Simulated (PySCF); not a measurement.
C₆H₉NO₂.
Structure used (GFN2-xTB), in Å, numbered top down from 1:
```
atom  x, y, z in Å
C1     2.4692   -0.2522    0.0309
C2     1.0297   -0.3667   -0.4423
C3     0.4961    0.9635   -0.9891
O4    -0.8648    0.8622   -1.3500
C5    -1.6486    0.4464   -0.2455
C6    -3.0294    0.3077   -0.6595
N7    -4.1228    0.1776   -0.9617
C8    -1.1173   -0.8962    0.3015
O9     0.2316   -0.7703    0.6640
H10    3.1147    0.0208   -0.7987
H11    2.5445    0.5025    0.8091
H12    2.7932   -1.2036    0.4420
H13    0.9440   -1.1296   -1.2351
H14    1.0223    1.2511   -1.8997
H15    0.6246    1.7462   -0.2257
H16   -1.5962    1.2052    0.5579
H17   -1.2383   -1.6674   -0.4751
H18   -1.6613   -1.1908    1.2005
```

PySCF, density fitting, gas phase, GFN2-xTB geometry. The standard run uses grid level 2 after a coarse-grid start, the def2-universal JK fitting basis (with tight functions added where the orbital basis needs them), an energy threshold of 1e-9 Eh and DIIS. The changed runs have no coarse-grid stage.

Standard PBE0/pcSseg-1: E = -438.662745 Eh, HOMO -7.547 eV, LUMO 0.206 eV, dipole 4.261 D, 14 cycles (coarse-grid cycles included). What changes at PBE0/pcSseg-1 with: energy threshold 0.001 Eh, at most 69 cycles?

E = -438.662740 Eh (+0.005 mEh), HOMO -7.549 eV (-0.002), LUMO 0.203 eV (-0.003), dipole 4.264 D (+0.003), 6 SCF cycles. The result matches the standard run within 0.02 mEh and 0.003 eV; such settings steer the iterations and don't enter the energy expression.

The cycles:
```
cycle   1  E = -438.5296220735  dE =  1.413e+00  |g| = 8.310e-01  |ddm| = 3.830e+00
cycle   2  E = -438.2637442936  dE =  2.659e-01  |g| = 1.436e+00  |ddm| = 1.896e+00
cycle   3  E = -438.6513363426  dE = -3.876e-01  |g| = 2.306e-01  |ddm| = 1.310e+00
cycle   4  E = -438.6605191985  dE = -9.183e-03  |g| = 1.049e-01  |ddm| = 2.091e-01
cycle   5  E = -438.6626544397  dE = -2.135e-03  |g| = 2.017e-02  |ddm| = 8.227e-02
cycle   6  E = -438.6627396040  dE = -8.516e-05  |g| = 4.605e-03  |ddm| = 1.814e-02
```

Cost: of two timed runs behind this (inputs of 18 atoms), the shorter took 33 s of wall time and the longer 86 s, on one thread (processor not recorded). For example: PBE0/pcSseg-1 NMR shielding, 33 s.
